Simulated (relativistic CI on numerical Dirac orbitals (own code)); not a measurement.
No4+ (5f12) in a crystal field

Calculated by Dirac-Coulomb-Breit CI, separate exchange-only KLI orbitals for each configuration, model QED (radiative potential, 1s self-energy scaled to tabulated hydrogen-like ionisation energies), one configuration in a parametric crystal field, unscaled Slater integrals (own radial code). With so little scaling, terms lie 10 to 35 % too far apart, which can change the order of excited levels.

Field parameters in Wybourne normalisation; cubic f-shell fields have B⁴₄ = √(5/14) B⁴₀ and B⁶₄ = −√(7/2) B⁶₀. The field is a parameter set, without covalency.

S and J are read from ⟨S²⟩ = S(S + 1) and ⟨J²⟩ = J(J + 1) of each level; they are not fictitious spins.

D3h, B20 = 3240, B40 = -2460, B60 = -640, B66 = -140 cm⁻¹, the lowest 10 levels:

```csv
E (cm⁻¹),Degeneracy,S,J
0.0,1,0.98,5.99
132,2,0.98,5.99
476,2,0.98,5.98
887,1,0.98,5.97
923,1,0.98,5.97
1278,2,0.98,5.95
1686,2,0.98,6.00
1900,1,0.98,6.00
1900,1,0.98,6.00
5523,2,0.76,4.08
```

D4h, B20 = -4120, B40 = -990, B44 = 1040, B60 = 200, B64 = -370 cm⁻¹, the lowest 10 levels:

| E (cm⁻¹) | Degeneracy | Irrep | S | J |
| --- | --- | --- | --- | --- |
| 0.0 | 1 | B2 | 0.98 | 6.00 |
| 0.6 | 1 | B1 | 0.98 | 6.00 |
| 912 | 2 | E | 0.98 | 6.00 |
| 1466 | 1 | A1 | 0.98 | 6.00 |
| 1501 | 1 | A2 | 0.98 | 6.00 |
| 1832 | 2 | E | 0.98 | 5.99 |
| 1973 | 1 | B2 | 0.98 | 5.97 |
| 2112 | 1 | B1 | 0.98 | 5.95 |
| 2131 | 2 | E | 0.98 | 5.92 |
| 2137 | 1 | A1 | 0.97 | 5.90 |

D3h, B20 = -1070, B40 = -3130, B60 = 470, B66 = -360 cm⁻¹, the lowest 16 levels:

```tsv
E (cm⁻¹)	Degeneracy	S	J
0.0	1	0.98	6.00
2.0	1	0.98	6.00
631	1	0.98	5.97
687	2	0.98	5.98
824	2	0.98	6.00
868	2	0.98	6.00
909	1	0.98	6.00
1014	1	0.98	6.00
1024	2	0.98	5.99
5120	1	0.74	4.05
5260	2	0.74	4.02
5294	2	0.75	4.03
5644	2	0.75	4.00
5726	1	0.75	4.01
5813	1	0.75	4.00
17607	2	0.99	4.89
```

C2v, B20 = 2220, B22 = 330, B40 = 2640, B42 = 270, B44 = -1360, B60 = 1410, B62 = -820, B64 = -640, B66 = 690 cm⁻¹, the lowest 16 levels:

```tsv
E (cm⁻¹)	Degeneracy	S	J
0.0	1	0.98	5.98
69.9	1	0.98	5.99
103	1	0.98	5.98
311	1	0.98	5.98
428	1	0.98	5.99
621	1	0.98	5.99
642	1	0.98	5.99
708	1	0.98	5.98
780	1	0.98	5.98
1138	1	0.98	5.99
1185	1	0.98	6.00
1761	1	0.98	5.99
1767	1	0.98	5.99
4886	1	0.73	4.01
5096	1	0.74	4.01
5387	1	0.75	4.04
```

Oh, B40 = 5120, B60 = 750 cm⁻¹, the lowest 16 levels:

```
E (cm⁻¹)  Degeneracy  Irrep     S     J
     0.0           1     A1  0.98  5.92
     332           3     T1  0.98  5.96
     669           3     T2  0.98  5.98
    1127           1     A2  0.98  6.00
    1695           3     T2  0.98  5.99
    1773           2      E  0.98  5.98
    4993           3     T2  0.73  4.03
    6059           2      E  0.76  4.02
    6269           3     T1  0.76  4.06
    6496           1     A1  0.76  4.10
   17194           2      E  0.84  3.74
   17890           3     T1  1.00  4.98
   18430           3     T2  0.93  4.48
   18883           2      E  0.83  3.78
   19079           3     T1  1.00  4.99
   19516           3     T2  0.75  2.92
```

The next free-ion level lies 4680 cm⁻¹ above the lowest; the field splits the ground level into components whose J stays near 6 as long as their spread is small against that gap.

Levels of this model without a field, named by their leading LS term: 3H_6 0, 3F_4 4680, 3H_5 17444, 1D_2 17744, 3H_4 22268, 3F_3 23590, 3P_2 36677, 3H_4 39009 cm⁻¹.
